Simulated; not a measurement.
No100+, configuration [He]. All-electron calculation, Dirac Kohn-Sham, BLYP, spin-unpolarised, spherical densities, finite nucleus; Fermi nuclear charge, rms radius 5.9 fm (estimated from 0.836 A^(1/3) + 0.57 fm). Program: a radial shooting solver on a logarithmic mesh with Libxc functionals.

Unscreened Slater integrals over Kohn-Sham orbitals (cm^-1). Large and small components are both included. Empty in this configuration: 2s1/2.

integral,value
"F0(1s1/2,1s1/2)",1.8401e+07
"F0(1s1/2,2s1/2)",6438700
"G0(1s1/2,2s1/2)",942460
"F0(2s1/2,2s1/2)",4296400

Timing: the calculation behind this took 0.02 s of wall time on one thread (processor not recorded).
